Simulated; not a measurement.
Geometry (Å), basis def2-SVP:
```xyz
8

B     -0.80708     0.23356    -0.04264
N      0.70790    -0.11186     0.01264
H     -1.54210    -0.74848    -0.37385
H     -1.13051     1.32526    -0.32549
H     -1.51450    -0.44507     0.76568
H      0.92284    -1.07938     0.26505
H      1.19132     0.49176     0.68658
H      1.15305     0.07112    -0.89324
```

Output of a run of the program:

```
WARN dft: RAYON_NUM_THREADS=1 ignored (pool sized by the plan → 1); use --threads N
Functional definition: PBE0
integrals: 0.01 GiB planned
674 factors; their error is unknown
mean field: 0.15 GiB planned
mean field evaluation 1: about -2241.9910 eV, gradient 4.6e1 eV
mean field evaluation 2: about -2238.9662 eV, gradient 5.2e1 eV
mean field evaluation 4: about -2250.7020 eV, gradient 1.1e0 eV
mean field evaluation 8: about -2250.6986 eV, gradient 1.2e-1 eV
mean field evaluation 16: about -2250.6987 eV, gradient 4.8e-5 eV
mean field -2250.69868748 eV, -82.7116511864 hartree, gradient 4.8e-5 eV, S^2 0.752702; 0 other end points of the search recorded, 0 dependent functions left out
reference -2250.69871020 eV, -82.7116520216 hartree; 9, 8 occupied and 49, 50 virtual orbitals, 674 factors
Total energy: -2250.69871020 eV, -82.7116520216 hartree
```

Task: Write an input that produces this run.

Result: Several could match; the one computed here: 
Input:
```yaml
crystal:
  periodic: [false, false, false]
  atoms:
    - {symbol: B, position_ang: [-0.80708184, 0.23355661, -0.04263948]}
    - {symbol: N, position_ang: [0.70790059, -0.11185525, 0.01263700]}
    - {symbol: H, position_ang: [-1.54209566, -0.74848484, -0.37384746]}
    - {symbol: H, position_ang: [-1.13051212, 1.32525768, -0.32548686]}
    - {symbol: H, position_ang: [-1.51449509, -0.44506862, 0.76568210]}
    - {symbol: H, position_ang: [0.92283706, -1.07938073, 0.26504867]}
    - {symbol: H, position_ang: [1.19131778, 0.49176416, 0.68657754]}
    - {symbol: H, position_ang: [1.15305309, 0.07111606, -0.89323561]}
basis:
  gaussian:
    orbitals: def2-SVP
hamiltonian:
  xc: {name: PBE0}
total_charge: 1
magnetization: {spin_polarized: true, initial_magnetization: 1}
```
